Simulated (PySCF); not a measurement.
Geometry:
```csv
atom,x (Å),y (Å),z (Å)
C1,2.143,-0.067,0.290
N2,0.724,-0.095,0.104
C3,0.022,0.843,-0.737
C4,-1.394,0.259,-0.812
C5,-1.527,-0.534,0.483
C6,-0.096,-0.895,0.851
O7,0.269,-1.709,1.670
H8,2.481,0.904,0.694
H9,2.677,-0.250,-0.657
H10,2.398,-0.859,1.008
H11,0.029,1.859,-0.292
H12,0.500,0.922,-1.728
H13,-1.465,-0.419,-1.676
H14,-2.160,1.036,-0.938
H15,-1.936,0.072,1.309
H16,-2.145,-1.439,0.412
```

Geometry: PBE0-D3(BJ)/def2-SVP; GIAO shifts from PySCF 2.14, gas phase, non-relativistic, averaged over equivalent atoms.

At PBE0/STO-3G (44 basis functions, 3.9 s wall time on 1 thread of an x86-64 server CPU, shared host):
```tsv
atoms	δ (ppm)
C6	110.6
C3	46.4
C1	32.8
C5	29.9
C4	27.4
N2	53.3
O7	368.9
H8/H9/H10	2.17
H11/H12	2.12
H15/H16	1.78
H13/H14	1.46
```

Referencing at the same level of theory: $^{13}$C (σ = 234.69 ppm) and $^{1}$H (σ = 32.60 ppm) vs TMS; $^{15}$N (σ = 294.71 ppm) against NH3; $^{17}$O (σ = 341.71 ppm) vs H2O.

Problem. What do these become at PBE0/pcSseg-0?

Solution. 
```tsv
atoms	δ at PBE0/pcSseg-0	change
C6	182.4	+71.8
C3	50.8	+4.4
C1	30.6	-2.2
C5	33.9	+4.0
C4	20.7	-6.7
N2	117.4	+64.1
O7	430.8	+61.9
H8/H9/H10	2.85	+0.68
H11/H12	3.06	+0.94
H15/H16	2.22	+0.44
H13/H14	1.85	+0.39
```

Scale: $^{13}$C (σ = 193.52 ppm), $^{1}$H (σ = 32.83 ppm) vs TMS; $^{15}$N (σ = 266.02 ppm) vs NH3; $^{17}$O (σ = 337.86 ppm) vs H2O (reference shieldings calculated alike).

The largest change is at C6 (amide carbonyl carbon). Cost: 81 basis functions, 12 s wall time on 1 thread of an Arm Neoverse N1, shared host. The order of the carbon signals changes between the two levels.

Unscaled 17O shifts of doubly bonded oxygen tend to come out too high, by tens of ppm or more. Experimental scales use liquid or dissolved standards, which lie at an offset from isolated NH3 (liquid NH3: subtract about 20 ppm) and H2O (liquid H2O: subtract about 36 ppm).
